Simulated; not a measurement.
Correlation energies from several functionals, in hartree. Species: Rf3+ [Rn] 5f14 7s1; Li+ [He]; P [Ne] 3s2 3p3; P [Ne] 3s2 3p3; Pr56+ [He] 2s1. All-electron calculation, non-relativistic Kohn-Sham, r2SCAN, spin-polarised, spherical densities, point nucleus; meta-GGA in the generalised Kohn-Sham scheme. Program: a radial shooting solver on a logarithmic mesh with Libxc functionals. Every spin shell is full or empty, so the densities are truly spherical. Functionals are evaluated on that one density, not self-consistently.

functional,Rf3+,Li+,P,P,Pr56+
PW92,-11.073,-0.13441,-1.1132,-1.1132,-0.37787
VWN5,-11.116,-0.13506,-1.1190,-1.1190,-0.37849
PZ,-11.088,-0.13378,-1.1084,-1.1084,-0.37857
Wigner,-5.4867,-0.10144,-0.68864,-0.68864,-0.11975
Chachiyo,-10.965,-0.13115,-1.0907,-1.0907,-0.37515
PBEsol,-7.4164,-0.056285,-0.61698,-0.61698,-0.078019
P86,-7.4581,-0.045015,-0.59659,-0.59659,-0.29579
PW91,-7.1336,-0.050278,-0.57740,-0.57740,-0.094523
AM05,-10.497,-0.11710,-1.0077,-1.0077,-0.33092
OP (B88),-5.5966,-0.060671,-0.54372,-0.54372,-0.091619
revTPSS,-6.7071,-0.048200,-0.54629,-0.54629,-0.059157
SCAN,-6.7297,-0.040273,-0.52287,-0.52287,-0.063232
B95,-8.3677,-0.050074,-0.60166,-0.60166,-0.13388
Tao-Mo,-6.5511,-0.030810,-0.47971,-0.47971,-0.041720

Timing: 5 timed runs behind this took 0.05 to 0.29 s of wall time each (median 0.11 s), on one thread (processor not recorded).
